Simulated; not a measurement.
Coulomb parameter of the 5f shell of the uranium ion U+ in the model configuration [Rn] 5f4 7s1, as a second difference U = [E(n + 0.25) + E(n - 0.25) - 2 E(n)] / (0.25)^2 with all orbitals relaxed. "Bare": the charge of the atom changes with n. "Screened": the 7s shell takes up the change at fixed total charge, which measures U(5f,5f) + U(7s,7s) - 2 U(5f,7s). All-electron calculation, scalar-relativistic Kohn-Sham, PBE, spin-unpolarised, spherical densities, point nucleus. Program: a radial shooting solver on a logarithmic mesh with Libxc functionals.

[
 {"case": "start", "configuration": "[Rn] 5f4 7s1", "E - E(n) (eV)": "0.000"},
 {"case": "bare +0.25", "configuration": "[Rn] 5f4.25 7s1", "E - E(n) (eV)": "-1.357"},
 {"case": "bare -0.25", "configuration": "[Rn] 5f3.75 7s1", "E - E(n) (eV)": "1.975"},
 {"case": "screened +0.25", "configuration": "[Rn] 5f4.25 7s0.75", "E - E(n) (eV)": "0.590"},
 {"case": "screened -0.25", "configuration": "[Rn] 5f3.75 7s1.25", "E - E(n) (eV)": "-0.438"}
]

U(bare) = 9.887 eV, U(screened by 7s) = 2.427 eV, against the Slater integral F0(5f,5f) = 15.902 eV with frozen orbitals.

Time and hardware: 5 timed runs behind this took 0.26 to 0.31 s of wall time each (median 0.27 s), on one thread (processor not recorded).
